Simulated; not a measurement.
Two structures of C₃H₁₈N₂Si₃, closed shell, reached by relaxing down either side of one saddle point (PBE0-D4/def2-TZVP). Energies are electronic, without zero-point energy. Computed with an electronic-structure code (basis: def2-TZVPP and def2-QZVPP); correlated methods freeze the cores. Extrapolation: Hartree–Fock as exp(−7.88 √X), correlation as X^−2.97. First:

```xyz
26
angstrom
Si -0.7827 0.1032 0.6310
C 0.0107 -0.9600 1.9437
C -1.7460 1.4999 1.4151
C -1.9013 -0.9441 -0.4344
N 0.4891 0.7963 -0.3866
Si 0.1018 1.2394 -2.0152
Si 2.0014 1.2174 0.3441
H 2.2973 -2.7435 -0.8274
N 1.3685 -2.4714 -1.1245
H -0.7659 -1.3695 2.5963
H 0.5411 -1.7981 1.4851
H 0.7074 -0.4046 2.5769
H -2.5442 1.1146 2.0558
H -1.0957 2.1277 2.0300
H -2.2047 2.1358 0.6533
H -2.7093 -1.3521 0.1799
H -1.3448 -1.7831 -0.8593
H -2.3649 -0.3794 -1.2475
H -1.2251 1.9113 -2.0789
H 0.0410 0.0511 -2.9116
H 1.1402 2.1643 -2.5367
H 2.7417 2.1441 -0.5496
H 1.7872 1.8775 1.6611
H 2.8531 0.0185 0.5822
H 1.2767 -2.7365 -2.0974
H 1.3273 -1.4592 -1.0857
```

Second:

Si1  (0.040, 0.099, -0.116)
C2  (-1.076, -2.903, 2.636)
C3  (-0.866, 0.904, 1.297)
C4  (-1.027, -1.091, -1.070)
N5  (0.640, 1.338, -1.201)
Si6  (-0.397, 2.426, -2.053)
Si7  (2.352, 1.470, -1.416)
H8  (-0.274, -2.422, 2.075)
N9  (1.375, -0.770, 0.526)
H10  (-2.041, -2.609, 2.222)
H11  (-0.972, -3.986, 2.571)
H12  (-1.026, -2.598, 3.681)
H13  (-1.291, 0.156, 1.970)
H14  (-0.191, 1.542, 1.876)
H15  (-1.681, 1.536, 0.933)
H16  (-1.853, -0.571, -1.562)
H17  (-1.450, -1.854, -0.413)
H18  (-0.445, -1.593, -1.848)
H19  (-1.806, 2.105, -1.694)
H20  (-0.248, 2.299, -3.528)
H21  (-0.135, 3.846, -1.691)
H22  (2.577, 2.591, -2.374)
H23  (3.073, 1.792, -0.155)
H24  (2.960, 0.242, -1.998)
H25  (1.839, -1.509, 0.026)
H26  (1.920, -0.441, 1.305)
(Å)

Which bonds change from the first to the second?

C₃H₁₅NSi₃ (C[Si](C)(C)N([SiH3])[SiH3]) + NH₃ → C₂H₁₄N₂Si₃ (C[Si](C)(N)N([SiH3])[SiH3]) + CH₄; bonds formed: Si1–N9, C2–H8; bonds broken: Si1–C2, H8–N9.

Give the saddle point's structure and its height above each. (An estimate is asked for; the value comes from the calculation.)

Computed: 2.438 eV above the first and 3.068 eV above the second (CCSD(T) at an estimated basis limit (MP2 extrapolated from triple and quadruple zeta, plus CCSD(T) − MP2 in triple zeta)).
| atom | x (Å) | y (Å) | z (Å) |
| --- | --- | --- | --- |
| Si1 | -0.2324 | -0.2331 | 0.2310 |
| C2 | -0.8066 | -1.9548 | 1.8350 |
| C3 | -0.4529 | 0.9100 | 1.6979 |
| C4 | -1.6407 | -0.9595 | -0.7642 |
| N5 | 0.5119 | 0.9223 | -0.9652 |
| Si6 | -0.1532 | 1.3116 | -2.5052 |
| Si7 | 1.8862 | 1.8541 | -0.5003 |
| H8 | 0.5306 | -1.9380 | 0.9711 |
| N9 | 1.2503 | -1.3872 | 0.2782 |
| H10 | -1.8443 | -1.6117 | 1.8697 |
| H11 | -0.8731 | -3.0393 | 1.6536 |
| H12 | -0.4026 | -1.8261 | 2.8474 |
| H13 | -1.3765 | 0.6749 | 2.2273 |
| H14 | 0.3609 | 0.7767 | 2.4159 |
| H15 | -0.4707 | 1.9590 | 1.3924 |
| H16 | -2.5718 | -0.8177 | -0.2115 |
| H17 | -1.5047 | -2.0382 | -0.8692 |
| H18 | -1.7758 | -0.5347 | -1.7607 |
| H19 | -1.5590 | 1.7984 | -2.4312 |
| H20 | -0.1347 | 0.1616 | -3.4545 |
| H21 | 0.6755 | 2.4036 | -3.0931 |
| H22 | 1.5728 | 3.2758 | -0.1852 |
| H23 | 2.4768 | 1.2519 | 0.7334 |
| H24 | 2.9468 | 1.8443 | -1.5455 |
| H25 | 1.5183 | -1.7915 | -0.6121 |
| H26 | 2.0686 | -1.0127 | 0.7449 |

The T1 diagnostic stays at or below 0.011.

For scale, one of the runs: CCSD(T)/def2-TZVPP, 533 basis functions, launched by `dft run in.yaml --threads 4 --pin off --events-out ev --progress --plain --max-ram 66560MiB --backend cuda --devices 0, --max-vram 37GiB`. Hardware: 4 CPU threads of an AMD EPYC 7R13 and a share of one NVIDIA H100, shared host. Wall time 69 s; peak host memory 2.8 GiB.
